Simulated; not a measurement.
Species: K4+. Configuration: [He] 2s2 2p5 3s2 3p3 3d1 (not the ground configuration).

Method: scalar-relativistic Kohn-Sham, PW91, spin-polarised, spherical densities, finite nucleus; open shells are filled with parallel spins first; Fermi nuclear charge, rms radius 3.4349 fm; computed with a radial shooting solver on a logarithmic mesh with Libxc functionals.

Energy parts (eV):
total: -15938.101
kinetic: 16039.190
electron-nucleus: -36798.463
Hartree: 5657.157
exchange-correlation: -835.985

Orbitals (lengths in bohr, moments of r in powers of bohr; <r^-3> diverges for s and p1/2):
orbital	occ.	eigenvalue (eV)	<r^-3>
1s up	1	-3641.155	-
1s down	1	-3637.458	-
2s up	1	-447.8544	-
2s down	1	-441.9057	-
2p up	3	-378.6746	164.8
2p down	2	-371.7428	163.7
3s up	1	-97.6836	-
3s down	1	-90.6059	-
3p up	3	-79.2569	22.16
3p down	0	-72.4052	21.47
3d up	1	-51.4356	2.098
3d down	0	-45.4366	1.979
4s up	0	-34.9544	-
4p up	0	-29.6108	4.958

The highest occupied level is 3d up at -51.436 eV. The configuration is held as typed, so some empty levels lie below it. Spin moment in Bohr magnetons: 5. Summed over all electrons, <r^2> = 10.61 bohr^2, which gives a Langevin (diamagnetic) susceptibility term of -8.4 x 10^-6 cm^3/mol. The density falls to 0.001 e/bohr^3 at r = 2.75 bohr. The electron density at the nucleus is 5250 e/bohr^3 (large components only). The spin density at the nucleus is -0.763 e/bohr^3 (1s -3.099, 2s 1.605, 3s 0.731).

The calculation behind this took 0.17 s on one thread (processor not recorded).
